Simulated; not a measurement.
**Molecular dynamics of BClFH₂N**

The input (input.yaml):

```yaml
crystal:
  periodic: [false, false, false]
  atoms:
    - { symbol: B, position_ang: [0.020949, -0.010736, 0.079484] }
    - { symbol: "N", position_ang: [0.014596, 0.001272, 1.470004] }
    - { symbol: H, position_ang: [-0.842854, -0.072111, 2.000856] }
    - { symbol: H, position_ang: [0.854785, 0.08312, 2.02353] }
    - { symbol: Cl, position_ang: [1.540901, 0.119622, -0.845973] }
    - { symbol: F, position_ang: [-1.120677, -0.121166, -0.607901] }
basis:
  gaussian: { orbitals: def2-SVPD }
hamiltonian:
  xc: b3lyp
md:
  timestep: 0.25
  n_steps: 150
  ensemble: nve
  temperature: 700.0
  initial_velocities: maxwell_boltzmann
  seed: 242456
  masses: [{ species: H, mass: 10.0 }]
```

Run as:

```bash
$ dft run input.yaml --threads 2 --pin off --max-ram 3072MiB --backend cpu --events-out ev --progress --plain --runs-dir out
```

It starts from a relaxed structure.

Output, in part (one step line in 2, the closing report, with atoms numbered from 0):

```
md step     0: t =     0.00 fs  T =   700.0 K  F+E_penalty+E_count = -17436.07009260 eV  E_kin = 0.361928 eV  conserved = -17435.70816460 eV  (27 SCF iters)
md step     2: t =     0.50 fs  T =   696.1 K  F+E_penalty+E_count = -17436.06805915 eV  E_kin = 0.359897 eV  conserved = -17435.70816259 eV  (32 SCF iters)
md step     4: t =     1.00 fs  T =   684.3 K  F+E_penalty+E_count = -17436.06198010 eV  E_kin = 0.353824 eV  conserved = -17435.70815615 eV  (32 SCF iters)
md step     6: t =     1.50 fs  T =   665.6 K  F+E_penalty+E_count = -17436.05226841 eV  E_kin = 0.344123 eV  conserved = -17435.70814584 eV  (32 SCF iters)
md step     8: t =     2.00 fs  T =   641.1 K  F+E_penalty+E_count = -17436.03958467 eV  E_kin = 0.331452 eV  conserved = -17435.70813221 eV  (31 SCF iters)
md step    10: t =     2.50 fs  T =   612.5 K  F+E_penalty+E_count = -17436.02478563 eV  E_kin = 0.316669 eV  conserved = -17435.70811689 eV  (32 SCF iters)
md step    12: t =     3.00 fs  T =   581.7 K  F+E_penalty+E_count = -17436.00885320 eV  E_kin = 0.300752 eV  conserved = -17435.70810099 eV  (32 SCF iters)
md step    14: t =     3.50 fs  T =   550.7 K  F+E_penalty+E_count = -17435.99281384 eV  E_kin = 0.284728 eV  conserved = -17435.70808554 eV  (31 SCF iters)
md step    16: t =     4.00 fs  T =   521.4 K  F+E_penalty+E_count = -17435.97765292 eV  E_kin = 0.269581 eV  conserved = -17435.70807212 eV  (32 SCF iters)
md step    18: t =     4.50 fs  T =   495.5 K  F+E_penalty+E_count = -17435.96423008 eV  E_kin = 0.256168 eV  conserved = -17435.70806169 eV  (32 SCF iters)
md step    20: t =     5.00 fs  T =   474.1 K  F+E_penalty+E_count = -17435.95320739 eV  E_kin = 0.245152 eV  conserved = -17435.70805526 eV  (32 SCF iters)
md step    22: t =     5.50 fs  T =   458.3 K  F+E_penalty+E_count = -17435.94499520 eV  E_kin = 0.236942 eV  conserved = -17435.70805318 eV  (31 SCF iters)
md step    24: t =     6.00 fs  T =   448.1 K  F+E_penalty+E_count = -17435.93972394 eV  E_kin = 0.231668 eV  conserved = -17435.70805556 eV  (31 SCF iters)
md step    26: t =     6.50 fs  T =   443.3 K  F+E_penalty+E_count = -17435.93724309 eV  E_kin = 0.229181 eV  conserved = -17435.70806201 eV  (32 SCF iters)
md step    28: t =     7.00 fs  T =   443.1 K  F+E_penalty+E_count = -17435.93714766 eV  E_kin = 0.229076 eV  conserved = -17435.70807155 eV  (32 SCF iters)
md step    30: t =     7.50 fs  T =   446.3 K  F+E_penalty+E_count = -17435.93882842 eV  E_kin = 0.230745 eV  conserved = -17435.70808312 eV  (32 SCF iters)
md step    32: t =     8.00 fs  T =   451.5 K  F+E_penalty+E_count = -17435.94153824 eV  E_kin = 0.233443 eV  conserved = -17435.70809555 eV  (32 SCF iters)
md step    34: t =     8.50 fs  T =   457.1 K  F+E_penalty+E_count = -17435.94446697 eV  E_kin = 0.236359 eV  conserved = -17435.70810793 eV  (32 SCF iters)
md step    36: t =     9.00 fs  T =   461.7 K  F+E_penalty+E_count = -17435.94681568 eV  E_kin = 0.238697 eV  conserved = -17435.70811904 eV  (31 SCF iters)
md step    38: t =     9.50 fs  T =   463.7 K  F+E_penalty+E_count = -17435.94786502 eV  E_kin = 0.239737 eV  conserved = -17435.70812802 eV  (31 SCF iters)
md step    40: t =    10.00 fs  T =   462.0 K  F+E_penalty+E_count = -17435.94703064 eV  E_kin = 0.238896 eV  conserved = -17435.70813424 eV  (31 SCF iters)
md step    42: t =    10.50 fs  T =   456.0 K  F+E_penalty+E_count = -17435.94390325 eV  E_kin = 0.235766 eV  conserved = -17435.70813737 eV  (30 SCF iters)
md step    44: t =    11.00 fs  T =   445.1 K  F+E_penalty+E_count = -17435.93827206 eV  E_kin = 0.230135 eV  conserved = -17435.70813738 eV  (32 SCF iters)
md step    46: t =    11.50 fs  T =   429.4 K  F+E_penalty+E_count = -17435.93013172 eV  E_kin = 0.221997 eV  conserved = -17435.70813450 eV  (32 SCF iters)
md step    48: t =    12.00 fs  T =   409.1 K  F+E_penalty+E_count = -17435.91967339 eV  E_kin = 0.211545 eV  conserved = -17435.70812853 eV  (32 SCF iters)
md step    50: t =    12.50 fs  T =   385.2 K  F+E_penalty+E_count = -17435.90726494 eV  E_kin = 0.199144 eV  conserved = -17435.70812052 eV  (32 SCF iters)
md step    52: t =    13.00 fs  T =   358.4 K  F+E_penalty+E_count = -17435.89341674 eV  E_kin = 0.185306 eV  conserved = -17435.70811101 eV  (32 SCF iters)
md step    54: t =    13.50 fs  T =   330.0 K  F+E_penalty+E_count = -17435.87874142 eV  E_kin = 0.170641 eV  conserved = -17435.70810065 eV  (31 SCF iters)
md step    56: t =    14.00 fs  T =   301.4 K  F+E_penalty+E_count = -17435.86390745 eV  E_kin = 0.155817 eV  conserved = -17435.70809016 eV  (31 SCF iters)
md step    58: t =    14.50 fs  T =   273.7 K  F+E_penalty+E_count = -17435.84959023 eV  E_kin = 0.141510 eV  conserved = -17435.70808033 eV  (31 SCF iters)
md step    60: t =    15.00 fs  T =   248.2 K  F+E_penalty+E_count = -17435.83642386 eV  E_kin = 0.128352 eV  conserved = -17435.70807183 eV  (32 SCF iters)
md step    62: t =    15.50 fs  T =   226.1 K  F+E_penalty+E_count = -17435.82495709 eV  E_kin = 0.116892 eV  conserved = -17435.70806525 eV  (31 SCF iters)
md step    64: t =    16.00 fs  T =   208.0 K  F+E_penalty+E_count = -17435.81561610 eV  E_kin = 0.107555 eV  conserved = -17435.70806100 eV  (32 SCF iters)
md step    66: t =    16.50 fs  T =   194.6 K  F+E_penalty+E_count = -17435.80867656 eV  E_kin = 0.100617 eV  conserved = -17435.70805936 eV  (31 SCF iters)
md step    68: t =    17.00 fs  T =   186.0 K  F+E_penalty+E_count = -17435.80424662 eV  E_kin = 0.096186 eV  conserved = -17435.70806041 eV  (31 SCF iters)
md step    70: t =    17.50 fs  T =   182.2 K  F+E_penalty+E_count = -17435.80226191 eV  E_kin = 0.094198 eV  conserved = -17435.70806415 eV  (32 SCF iters)
md step    72: t =    18.00 fs  T =   182.6 K  F+E_penalty+E_count = -17435.80249208 eV  E_kin = 0.094422 eV  conserved = -17435.70807007 eV  (32 SCF iters)
md step    74: t =    18.50 fs  T =   186.6 K  F+E_penalty+E_count = -17435.80456022 eV  E_kin = 0.096482 eV  conserved = -17435.70807783 eV  (32 SCF iters)
md step    76: t =    19.00 fs  T =   193.2 K  F+E_penalty+E_count = -17435.80797198 eV  E_kin = 0.099885 eV  conserved = -17435.70808684 eV  (32 SCF iters)
md step    78: t =    19.50 fs  T =   201.3 K  F+E_penalty+E_count = -17435.81215469 eV  E_kin = 0.104058 eV  conserved = -17435.70809636 eV  (32 SCF iters)
md step    80: t =    20.00 fs  T =   209.7 K  F+E_penalty+E_count = -17435.81650361 eV  E_kin = 0.108398 eV  conserved = -17435.70810563 eV  (32 SCF iters)
md step    82: t =    20.50 fs  T =   217.2 K  F+E_penalty+E_count = -17435.82043292 eV  E_kin = 0.112319 eV  conserved = -17435.70811405 eV  (31 SCF iters)
md step    84: t =    21.00 fs  T =   223.0 K  F+E_penalty+E_count = -17435.82342635 eV  E_kin = 0.115306 eV  conserved = -17435.70812041 eV  (31 SCF iters)
md step    86: t =    21.50 fs  T =   226.2 K  F+E_penalty+E_count = -17435.82508690 eV  E_kin = 0.116963 eV  conserved = -17435.70812427 eV  (31 SCF iters)
md step    88: t =    22.00 fs  T =   226.4 K  F+E_penalty+E_count = -17435.82517634 eV  E_kin = 0.117051 eV  conserved = -17435.70812522 eV  (31 SCF iters)
md step    90: t =    22.50 fs  T =   223.4 K  F+E_penalty+E_count = -17435.82364266 eV  E_kin = 0.115520 eV  conserved = -17435.70812286 eV  (32 SCF iters)
md step    92: t =    23.00 fs  T =   217.6 K  F+E_penalty+E_count = -17435.82063173 eV  E_kin = 0.112514 eV  conserved = -17435.70811766 eV  (31 SCF iters)
md step    94: t =    23.50 fs  T =   209.6 K  F+E_penalty+E_count = -17435.81647722 eV  E_kin = 0.108367 eV  conserved = -17435.70810992 eV  (32 SCF iters)
md step    96: t =    24.00 fs  T =   200.3 K  F+E_penalty+E_count = -17435.81167155 eV  E_kin = 0.103571 eV  conserved = -17435.70810042 eV  (32 SCF iters)
md step    98: t =    24.50 fs  T =   190.9 K  F+E_penalty+E_count = -17435.80681668 eV  E_kin = 0.098726 eV  conserved = -17435.70809029 eV  (32 SCF iters)
md step   100: t =    25.00 fs  T =   182.7 K  F+E_penalty+E_count = -17435.80255913 eV  E_kin = 0.094479 eV  conserved = -17435.70808045 eV  (32 SCF iters)
md step   102: t =    25.50 fs  T =   176.9 K  F+E_penalty+E_count = -17435.79951772 eV  E_kin = 0.091446 eV  conserved = -17435.70807219 eV  (32 SCF iters)
md step   104: t =    26.00 fs  T =   174.3 K  F+E_penalty+E_count = -17435.79821002 eV  E_kin = 0.090143 eV  conserved = -17435.70806657 eV  (32 SCF iters)
md step   106: t =    26.50 fs  T =   175.9 K  F+E_penalty+E_count = -17435.79898860 eV  E_kin = 0.090924 eV  conserved = -17435.70806424 eV  (32 SCF iters)
md step   108: t =    27.00 fs  T =   181.7 K  F+E_penalty+E_count = -17435.80199555 eV  E_kin = 0.093930 eV  conserved = -17435.70806534 eV  (33 SCF iters)
md step   110: t =    27.50 fs  T =   191.6 K  F+E_penalty+E_count = -17435.80714207 eV  E_kin = 0.099072 eV  conserved = -17435.70807027 eV  (33 SCF iters)
md step   112: t =    28.00 fs  T =   205.1 K  F+E_penalty+E_count = -17435.81411365 eV  E_kin = 0.106035 eV  conserved = -17435.70807823 eV  (32 SCF iters)
md step   114: t =    28.50 fs  T =   221.1 K  F+E_penalty+E_count = -17435.82240425 eV  E_kin = 0.114316 eV  conserved = -17435.70808836 eV  (32 SCF iters)
md step   116: t =    29.00 fs  T =   238.4 K  F+E_penalty+E_count = -17435.83137104 eV  E_kin = 0.123272 eV  conserved = -17435.70809936 eV  (31 SCF iters)
md step   118: t =    29.50 fs  T =   255.7 K  F+E_penalty+E_count = -17435.84030483 eV  E_kin = 0.132194 eV  conserved = -17435.70811038 eV  (31 SCF iters)
md step   120: t =    30.00 fs  T =   271.5 K  F+E_penalty+E_count = -17435.84850453 eV  E_kin = 0.140384 eV  conserved = -17435.70812011 eV  (32 SCF iters)
md step   122: t =    30.50 fs  T =   284.7 K  F+E_penalty+E_count = -17435.85535034 eV  E_kin = 0.147223 eV  conserved = -17435.70812754 eV  (31 SCF iters)
md step   124: t =    31.00 fs  T =   294.4 K  F+E_penalty+E_count = -17435.86036559 eV  E_kin = 0.152234 eV  conserved = -17435.70813201 eV  (31 SCF iters)
md step   126: t =    31.50 fs  T =   300.0 K  F+E_penalty+E_count = -17435.86326229 eV  E_kin = 0.155129 eV  conserved = -17435.70813310 eV  (32 SCF iters)
md step   128: t =    32.00 fs  T =   301.4 K  F+E_penalty+E_count = -17435.86396715 eV  E_kin = 0.155836 eV  conserved = -17435.70813067 eV  (32 SCF iters)
md step   130: t =    32.50 fs  T =   298.8 K  F+E_penalty+E_count = -17435.86262623 eV  E_kin = 0.154501 eV  conserved = -17435.70812497 eV  (32 SCF iters)
md step   132: t =    33.00 fs  T =   293.0 K  F+E_penalty+E_count = -17435.85958802 eV  E_kin = 0.151472 eV  conserved = -17435.70811642 eV  (32 SCF iters)
md step   134: t =    33.50 fs  T =   284.8 K  F+E_penalty+E_count = -17435.85536790 eV  E_kin = 0.147262 eV  conserved = -17435.70810637 eV  (32 SCF iters)
md step   136: t =    34.00 fs  T =   275.6 K  F+E_penalty+E_count = -17435.85059378 eV  E_kin = 0.142498 eV  conserved = -17435.70809558 eV  (33 SCF iters)
md step   138: t =    34.50 fs  T =   266.6 K  F+E_penalty+E_count = -17435.84594251 eV  E_kin = 0.137857 eV  conserved = -17435.70808518 eV  (33 SCF iters)
md step   140: t =    35.00 fs  T =   259.2 K  F+E_penalty+E_count = -17435.84206886 eV  E_kin = 0.133993 eV  conserved = -17435.70807616 eV  (33 SCF iters)
md step   142: t =    35.50 fs  T =   254.3 K  F+E_penalty+E_count = -17435.83953701 eV  E_kin = 0.131467 eV  conserved = -17435.70806958 eV  (27 SCF iters)
md step   144: t =    36.00 fs  T =   252.8 K  F+E_penalty+E_count = -17435.83876088 eV  E_kin = 0.130695 eV  conserved = -17435.70806638 eV  (33 SCF iters)
md step   146: t =    36.50 fs  T =   255.1 K  F+E_penalty+E_count = -17435.83996018 eV  E_kin = 0.131894 eV  conserved = -17435.70806631 eV  (33 SCF iters)
md step   148: t =    37.00 fs  T =   261.2 K  F+E_penalty+E_count = -17435.84314081 eV  E_kin = 0.135071 eV  conserved = -17435.70806961 eV  (32 SCF iters)
md step   150: t =    37.50 fs  T =   270.8 K  F+E_penalty+E_count = -17435.84809676 eV  E_kin = 0.140021 eV  conserved = -17435.70807584 eV  (28 SCF iters)
Total energy: -17435.84833392 eV, -640.7556078290 hartree
Atom 0 at     0.022180     0.047825     0.046623 Å, force    -0.676762    -0.075984     1.689123 eV/Å
Atom 1 at     0.002592     0.189283     1.477549 Å, force     1.345939    -0.231820    -2.283654 eV/Å
Atom 2 at    -0.818198    -0.095059     1.936828 Å, force    -1.298940    -0.293893     0.825743 eV/Å
Atom 3 at     0.845932    -0.115606     1.936421 Å, force     0.205997     0.321407     0.413869 eV/Å
Atom 4 at     1.558863     0.123368    -0.822240 Å, force    -0.065743     0.013880    -0.306020 eV/Å
Atom 5 at    -1.154361    -0.183411    -0.559499 Å, force     0.489510     0.266411    -0.339061 eV/Å
Dipole moment:     0.013663    -0.130156     0.442956 e Å
```

The run went to its last step. The conserved energy stayed within 0.019 meV per atom of its start (net change 0.015 meV per atom), so the integration is sound. A run of 0.037 ps of so small a system gives no equilibrium averages.

The same pairs are bonded in the first frame and the last. Pairs count as bonded within 1.25 times the sum of covalent radii (0.12 Å more for H–H).

Last frame:

```xyz
6
Properties=species:S:1:pos:R:3
B 0.022 0.048 0.047
N 0.003 0.189 1.478
H -0.818 -0.095 1.937
H 0.846 -0.116 1.936
Cl 1.559 0.123 -0.822
F -1.154 -0.183 -0.559
```

The run took 3.1 min on 2 threads of Intel(R) Xeon(R) Platinum 8488C (Sapphire Rapids) (shared host), peak memory 0.22 GiB.
